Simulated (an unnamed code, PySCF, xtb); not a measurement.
Constitutional and geometric isomers with formula C3H5N. Gas-phase values, no solvent. One relaxed conformer stands for each flexible species; it need not be the lowest. Strings in code marks are SMILES.

Quantity: electronic energy of isomers of C3H5N relative to `CCC#N`, in eV. The restricted reference of `[H]/N=C\C=C` and `C=CN=C` is unstable towards unrestricted orbitals.

Level 1: frozen-core CCSD(T)/cc-pVTZ // PBE0-D4/def2-TZVP (unnamed code)
Level 2: PBE-D3(BJ)/def2-TZVP // PBE0-D4/def2-TZVP (PySCF)
Level 3: frozen-core MP2/cc-pVTZ // PBE0-D4/def2-TZVP (unnamed code)
Level 4: GFN2-xTB (xtb)

```tsv
species	level 1	level 2	level 3	level 4
`C#CNC`	2.18	(withheld)	2.19	1.20
`NC1C=C1`	2.64	2.32	2.64	(withheld)
`C=C=NC`	(withheld)	1.06	1.55	0.57
`NC1=CC1`	(withheld)	1.98	2.40	(withheld)
`C=C=CN`	(withheld)	1.38	1.89	1.32
`CC#CN`	1.74	1.49	1.72	1.00
`C=CN=C` (C–C–N–C torsion 180°)	1.23	(withheld)	(withheld)	(withheld)
`CC=C=N`	1.23	0.86	1.32	0.69
`C1=CNC1`	1.89	1.56	1.93	0.89
`C#CCN`	1.86	1.77	(withheld)	1.42
`[H]/N=C\C=C` (C–C–C–N torsion 180°)	0.95	0.76	1.10	0.86
`N=C1CC1`	(withheld)	1.43	(withheld)	0.85
```

What belongs in the gaps?


- `C#CNC`, level 2: 1.97
- `NC1C=C1`, level 4: 2.12
- `C=C=NC`, level 1: 1.46
- `NC1=CC1`, level 1: 2.43
- `NC1=CC1`, level 4: 1.75
- `C=C=CN`, level 1: 1.75
- `C=CN=C` (C–C–N–C torsion 180°), level 2: 1.02
- `C=CN=C` (C–C–N–C torsion 180°), level 3: 1.39
- `C=CN=C` (C–C–N–C torsion 180°), level 4: 0.79
- `C#CCN`, level 3: 1.87
- `N=C1CC1`, level 1: 1.81
- `N=C1CC1`, level 3: 1.87
